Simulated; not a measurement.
Calculated with an electronic-structure code (gas phase, PBE0-D4/def2-TZVP geometries, no zero-point term in ΔE). CCSD(T)/CBS adds triple-zeta CCSD(T) − MP2 to the extrapolated MP2 energy (def2 sets, frozen cores). This one scheme is used for every species. For Ge outer-core shells are correlated without core-valence functions, which leaves a few kJ/mol of doubt a bond. Scalar relativity is left out up to krypton. Each species was taken in one conformer, which may not be the lowest.

`[CH3][Zn][CH2]S` + `[CH3][GeH3]` → `[CH3][Zn][CH2][CH2][GeH3]` + H₂S  (formal exchange of groups at a C–S bond)

```tsv
species	CCSD(T)/CBS(def2) energy (Eh)
`[CH3][Zn][CH2]S`	-2255.85957
`[CH3][GeH3]`	-2117.76728
`[CH3][Zn][CH2][CH2][GeH3]`	-3974.65221
H₂S	-398.97279
```

Problem. Work out ΔE.

Solution. ΔE = (-3974.65221) + (-398.97279) − (-2255.85957) − (-2117.76728) = 0.00185 Eh = +4.9 kJ/mol.

Largest T1 diagnostic among the species: 0.013.

The D4 term adds −6.4 kJ/mol with B3LYP and −3.9 kJ/mol with PBE0; it sums over pairs of atoms, weighted by their polarisabilities, and B3LYP, whose exchange is more repulsive, gets the larger term. In def2-TZVPP, CCSD(T) changes the Hartree–Fock value by −14.5 kJ/mol (the triples alone add −0.9 kJ/mol) and MP2 changes it by −13.7 kJ/mol.

B3LYP here is the variant with VWN-RPA as its local correlation; programs differ in this.

Wall-clock times of runs on species here (3 to 15 atoms): PBE0-D4/def2-TZVPP single point (4 runs), 0.25 to 5.5 s each on 2 to 4 threads, plus one NVIDIA H100 GPU for one of the runs; PBE0-D4/def2-TZVP vibrational analysis (3 runs), 2.9 s to 3.3 min each on 2 threads, plus one NVIDIA H100 GPU for one of the runs. They ran on AMD EPYC 7B13 or AMD EPYC 7R13 (where recorded). Some hosts and some GPUs were shared, and the program was a development build.
